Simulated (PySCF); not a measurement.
**A computed series MSF**

Computed with PySCF 2.14.0, PBE0, def2-SVP on the ligands, density fitting, scalar-relativistic core potentials, no spin-orbit coupling, vacuum. Each member is relaxed from one template within its symmetry. Distances are means of the shortest metal–ligand contacts, charges and spins Mulliken's. lcecp potentials hold a fixed number of 4f electrons in the core, out of states, spins and gaps.

| metal | basis on the metal | point group | M–S (Å) | M–F (Å) | charge on M (e) | dipole (D) | strongest infrared band, degenerate modes summed (cm⁻¹) | unstable modes (below −25 cm⁻¹) |
| --- | --- | --- | --- | --- | --- | --- | --- | --- |
| Y | def2-SVP with ECP28 | Cs | 2.304 | 1.987 | 0.76 | 8.03 | 612 | 0 |
| Ce | lcecp-1-SVP with ECP47 | Cs | 2.413 | 2.098 | 0.85 | 8.53 | 555 | 0 |
| Pm | lcecp-1-SVP with ECP50 | Cs | 2.373 | 2.057 | 0.82 | 8.37 | 569 | 0 |
| Gd | lcecp-1-SVP with ECP53 | Cs | 2.345 | 2.022 | 0.81 | 8.27 | 569 | 0 |
| Ho | lcecp-1-SVP with ECP56 | Cs | 2.319 | 1.987 | 0.80 | 8.07 | 579 | 0 |
| Yb | lcecp-1-SVP with ECP59 | Cs | 2.298 | 1.956 | 0.79 | 7.83 | 593 | 0 |
| Lr | Stuttgart RSC 1997 with ECP60 | Cs | 2.304 | 1.985 | 0.70 | 7.57 | 583 | 0 |

Task: What does the calculation give for Tl, def2-SVP with ECP60?

Result: point group: C∞v, M–S (Å): 2.250, M–F (Å): 1.995, charge on M (e): 0.61, dipole (D): 0.85, strongest infrared band, degenerate modes summed (cm⁻¹): 601, unstable modes (below −25 cm⁻¹): 0.
```xyz
3

Tl   -0.1190    0.0000    0.3844
S     2.1293    0.0000    0.4677
F    -2.1130    0.0000    0.3089
```

From Ce to Yb the M–S distance shrinks by 0.12 Å, the lanthanide contraction.

One start shape was tried for each, so a minimum needn't be the lowest isomer.

Timing: 24 timed runs behind this (inputs of 3 atoms) needed 2.2 to 55 s of wall time each (median 8.2 s), on 2 threads of various Arm Neoverse and Intel Xeon processors. The hosts were shared, so the times are rough.
